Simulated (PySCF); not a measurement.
Isomers of C5H3N3S.

All values: PBE0/def2-SVPD (PySCF) at GFN2-xTB geometries, gas phase, one conformer each. Core orbitals are frozen in the response; Δα² is half the sum of the squared differences of the principal polarisabilities.

Task: Rank by mean static polarisability, highest first.
A. `[CH2:1]=[CH:2][c:3]1[n:4][s:5][n:6][c:7]1[C:8]#[N:9]` with C1–C2–C3–N4 0°
B. `[H]/N=C\C#CC1=NSC=N1`
C. `[H]/[N:4]=[C:3](\[C:2]#[N:1])[c:5]1[cH:6][n:7][cH:8][s:9]1` with C2–C3–C5–C6 0°

Result: B (15.82 Å³), A (14.26 Å³), C (13.90 Å³).

Task: Rank by HOMO energy, lowest first.
A. `[H]/N=C\C#CC1=NSC=N1`
B. `[CH2:1]=[CH:2][c:3]1[n:4][s:5][n:6][c:7]1[C:8]#[N:9]` with C1–C2–C3–N4 0°
C. `[H]/[N:4]=[C:3](\[C:2]#[N:1])[c:5]1[cH:6][n:7][cH:8][s:9]1` with C2–C3–C5–C6 0°

Result: C (-7.94 eV), B (-7.78 eV), A (-7.65 eV).

Task: Rank by dipole moment, lowest first.
A. `[N:1]#[C:2]/[CH:3]=[CH:4]\[c:5]1[cH:6][n:7][s:8][n:9]1` with C3–C4–C5–C6 0°
B. `C(/C#Cc1ncsn1)=N/[H]`
C. `[CH2:1]=[CH:2][c:3]1[n:4][s:5][n:6][c:7]1[C:8]#[N:9]` with C1–C2–C3–N4 0°
D. `[H]/[N:4]=[C:3](\[C:2]#[N:1])[c:5]1[cH:6][n:7][cH:8][s:9]1` with C2–C3–C5–C6 0°

Result: D (2.45 D), A (3.23 D), C (3.41 D), B (3.78 D).

All values together:

| SMILES | μ (D) | HOMO (eV) | LUMO (eV) | α (Å³) | Δα (Å³) |
| --- | --- | --- | --- | --- | --- |
| [H]/N=C(\C#N)c1cncs1 | 2.45 | -7.94 | -2.88 | 13.90 | 9.36 |
| C=Cc1nsnc1C#N | 3.41 | -7.78 | -2.67 | 14.26 | 9.53 |
| [H]/N=C\C#Cc1ncsn1 | 3.78 | -7.65 | -2.49 | 15.82 | 16.75 |
| N#C/C=C\c1cnsn1 | 3.23 | -7.80 | -2.75 | 14.35 | 12.21 |

Conformers: `[H]/[N:4]=[C:3](\[C:2]#[N:1])[c:5]1[cH:6][n:7][cH:8][s:9]1` with C2–C3–C5–C6 0°; `[CH2:1]=[CH:2][c:3]1[n:4][s:5][n:6][c:7]1[C:8]#[N:9]` with C1–C2–C3–N4 0°; `[N:1]#[C:2]/[CH:3]=[CH:4]\[c:5]1[cH:6][n:7][s:8][n:9]1` with C3–C4–C5–C6 0°.

Run times: 4 timed runs behind this (TDDFT PBE0/def2-SVPD; inputs of 12 atoms) took 24 to 90 s of wall time each, on one thread of various Arm Neoverse and Intel Xeon processors. The hosts were shared with other jobs.
